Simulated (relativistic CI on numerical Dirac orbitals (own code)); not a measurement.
Electric-dipole lines of Fr¹⁴⁺

Method of calculation: Dirac-Coulomb-Breit CI, orbitals from a KLI potential per configuration, QED by a radiative potential, unscaled Slater integrals (own radial code, finite nucleus).

CI space (outside the closed core [Kr] 4d10 4f14): 5s2 5p6 5d5, 5s2 5p6 5d4 5f, 5s2 5p5 5d6, 5s2 5p6 5d4 6s, 5s2 5p6 5d4 6p, 5s2 5p6 5d4 5g, 5s 5p6 5d6, 5s2 5p5 5d5 5f, 5s2 5p6 5d3 5f 6s, 5s2 5p6 5d3 6s 6p, 5s2 5p6 5d4 6d, 5s2 5p5 5d5 5g, 5s2 5p6 5d4 7s, 5s 5p6 5d5 5f, 5s2 5p6 5d3 6s2, 5s2 5p6 5d2 5f 6s2, 5s2 5p6 5d2 6s2 6p, 5s2 5p6 5d2 5g 6s2, 5s2 5p6 5d3 6p2, 5s2 5p6 5d2 5f 6p2, 5s2 5p6 5d2 6s 6p2, 5s2 5p6 5d2 6p3, 5s2 5p6 5d2 5g 6p2, 5p6 5d7, 5p5 5d8. Double excitations out of closed p, d and f shells are left out; levels of such configurations are missing from the list, as are those of other unlisted configurations, and high levels can miss mixing partners. These lack a partner that the ground configuration has and come out too high: 5s2 5p5 5d5 5f, 5s2 5p5 5d5 5g.

| λ vac (Å) | Lower | Upper | A (s⁻¹) | log gf | S velocity/length |
| --- | --- | --- | --- | --- | --- |
| 114.17 | 5s2 5p6 5d5 6S_5/2 [1] | 5s2 5p6 5d4 5f 4D°_7/2 [363] | 3.11e+10 | -0.31 | 0.73 |
| 114.26 | 5s2 5p6 5d5 6S_5/2 [1] | 5s2 5p6 5d4 5f 4G°_7/2 [360] | 2.30e+10 | -0.44 | 0.76 |
| 118.47 | 5s2 5p6 5d5 6S_5/2 [2] | 5s2 5p6 5d4 5f 4D°_7/2 [363] | 3.90e+10 | -0.18 | 0.73 |
| 118.57 | 5s2 5p6 5d5 6S_5/2 [2] | 5s2 5p6 5d4 5f 4G°_7/2 [360] | 2.89e+10 | -0.31 | 0.75 |
| 119.28 | 5s2 5p6 5d5 6S_5/2 [2] | 5s2 5p6 5d4 5f 2F°_7/2 [346] | 2.51e+10 | -0.37 | 0.74 |
| 120.22 | 5s2 5p6 5d5 4G_11/2 [5] | 5s2 5p6 5d4 5f 2G°_9/2 [389] | 2.29e+10 | -0.30 | 0.65 |
| 120.52 | 5s2 5p6 5d5 4G_7/2 [3] | 5s2 5p6 5d4 5f 4F°_9/2 [375] | 1.91e+10 | -0.38 | 0.77 |
| 120.53 | 5s2 5p6 5d5 4D_3/2 [4] | 5s2 5p6 5d4 5f 2P°_3/2 [382] | 8.96e+10 | -0.11 | 0.73 |
| 120.87 | 5s2 5p6 5d5 4G_11/2 [5] | 5s2 5p6 5d4 5f 2G°_9/2 [377] | 1.08e+11 | 0.37 | 0.67 |
| 120.96 | 5s2 5p6 5d5 4G_11/2 [5] | 5s2 5p6 5d4 5f 4F°_9/2 [375] | 6.36e+10 | 0.14 | 0.72 |
| 121.58 | 5s2 5p6 5d5 4G_11/2 [5] | 5s2 5p6 5d4 5f 4F°_9/2 [364] | 5.32e+10 | 0.07 | 0.80 |
| 121.71 | 5s2 5p6 5d5 4G_9/2 [6] | 5s2 5p6 5d4 5f 2G°_9/2 [377] | 4.09e+10 | -0.04 | 0.67 |
| 121.80 | 5s2 5p6 5d5 4G_9/2 [6] | 5s2 5p6 5d4 5f 4F°_9/2 [375] | 3.39e+10 | -0.12 | 0.64 |
| 121.87 | 5s2 5p6 5d5 4G_11/2 [5] | 5s2 5p6 5d4 5f 4G°_9/2 [357] | 3.15e+10 | -0.15 | 0.77 |
| 122.01 | 5s2 5p6 5d5 4G_11/2 [5] | 5s2 5p6 5d4 5f 2G°_9/2 [356] | 2.26e+10 | -0.30 | 0.84 |
| 122.44 | 5s2 5p6 5d5 6S_5/2 [2] | 5s2 5p6 5d4 6p 6P°_3/2 [284] | 8.23e+10 | -0.13 | 0.83 |
| 122.50 | 5s2 5p6 5d5 4G_11/2 [5] | 5s2 5p6 5d4 5f 4H°_9/2 [347] | 3.42e+10 | -0.11 | 0.83 |
| 122.57 | 5s2 5p6 5d5 4G_7/2 [3] | 5s2 5p6 5d4 5f 4D°_5/2 [333] | 3.47e+10 | -0.33 | 0.79 |
| 122.62 | 5s2 5p6 5d5 4G_7/2 [3] | 5s2 5p6 5d4 5f 4D°_7/2 [332] | 2.71e+10 | -0.31 | 0.74 |
| 122.94 | 5s2 5p6 5d5 4G_9/2 [6] | 5s2 5p6 5d4 6p 2F°_7/2 [355] | 8.50e+10 | 0.19 | 0.81 |
| 122.94 | 5s2 5p6 5d5 6S_5/2 [1] | 5s2 5p6 5d4 6p 4D°_3/2 [202] | 4.48e+10 | -0.39 | 0.83 |
| 128.07 | 5s2 5p6 5d5 6S_5/2 [2] | 5s2 5p6 5d4 6p 2F°_5/2 [201] | 2.75e+10 | -0.39 | 0.77 |
| 128.82 | 5s2 5p6 5d5 6S_5/2 [1] | 5s2 5p6 5d4 6p 4P°_5/2 [143] | 3.65e+10 | -0.26 | 0.75 |
| 128.99 | 5s2 5p6 5d5 6S_5/2 [1] | 5s2 5p5 5d6 2G°_7/2 [142] | 2.87e+10 | -0.24 | 0.79 |
| 129.21 | 5s2 5p6 5d5 6S_5/2 [2] | 5s2 5p6 5d4 6p 4H°_7/2 [187] | 1.92e+10 | -0.42 | 0.74 |
| 129.73 | 5s2 5p6 5d5 6S_5/2 [1] | 5s2 5p5 5d6 4D°_7/2 [138] | 2.11e+10 | -0.37 | 0.71 |
| 129.98 | 5s2 5p6 5d5 4G_11/2 [5] | 5s2 5p6 5d4 6p 2H°_11/2 [229] | 4.95e+10 | 0.18 | 0.76 |
| 130.79 | 5s2 5p6 5d5 4G_7/2 [3] | 5s2 5p6 5d4 6p 4G°_9/2 [208] | 2.07e+10 | -0.28 | 0.72 |
| 369.39 | 5s2 5p6 5d4 6s 6D_5/2 [41] | 5s2 5p6 5d4 6p 4F°_7/2 [322] | 1.25e+10 | 0.31 | 0.72 |
| 376.98 | 5s2 5p6 5d4 6s 4F_9/2 [43] | 5s2 5p6 5d4 6p 4G°_11/2 [329] | 1.54e+10 | 0.59 | 0.69 |

Terms are leading LS components. Brackets give the number of a level in order of energy, since labels repeat. The list gives strong lines, with weight on those to low levels, among the lowest 400 of 11439 levels, so that lines to higher ones, which can be the strongest, are missing. Levels whose partners in the same complex of configurations lie outside the list can be far off, and so can their lines. Rates are taken at the computed energies, electric ones in the length gauge. A velocity-to-length ratio far from 1 marks an uncertain rate.

At this charge energies of transitions that change n are usually good to better than 1 %, and those within a shell (Δn = 0) to a few per cent. Terms inside the open d or f shell come out 10 to 20 % too wide with unscaled integrals. Levels and lines within the n = 5 or 6 shells can be off by up to 10 % or somewhat more, and those that change n by about 2 %, since core polarisation is missing.

LS names give the leading component of a level, which can be under half, so a name can repeat, a term be missing and a line seem to break the LS rules.

Timing: the run behind this took 13 s on one thread of Intel Xeon 6975P-C (Granite Rapids). The host was shared, so the time is rough.
